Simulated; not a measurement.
The numbers below are computed, except where a source is named.
Kinetic energies: the exact non-interacting value of the Kohn-Sham orbitals and orbital-free approximations, in hartree. Species: Bh [Rn] 5f14 6d5 7s2; Eu2+ [Xe] 4f7; C4+ [He]; Th4+ [Rn]. Level of theory: non-relativistic Kohn-Sham, exchange-only B88, spin-polarised, spherical densities, point nucleus (a radial shooting solver on a logarithmic mesh with Libxc functionals). Every spin shell is full or empty, so the densities are truly spherical. Functionals are evaluated on that one density, not self-consistently.

functional           Bh     Eu2+      C4+     Th4+
exact           36734.5  10423.4  32.3394  24357.4
Thomas-Fermi      35196   9900.6   29.435    23278
von Weizsacker    11786   4012.4   32.339   8288.6
TF + vW           46982    13913   61.774    31567
TF + vW/9         36505    10346   33.028    24199
TF + vW/5         37553    10703   35.902    24936
LC94              36751    10422   32.881    24367
APBEK             36755    10426   32.839    24372
revAPBEK          36799    10443   33.126    24403
Perdew 92         36508    10347   33.035    24201
Thakkar           36424    10348   32.955    24163
Pearson           36460    10326   31.414    24165
LKT               41978    12245   52.304    28069
PG1               40811    11847   49.905    27247
Ernzerhof         36571    10372   34.241    24247

Time and hardware: 4 timed runs behind this took 0.14 to 0.68 s of wall time each, on one thread (processor not recorded).
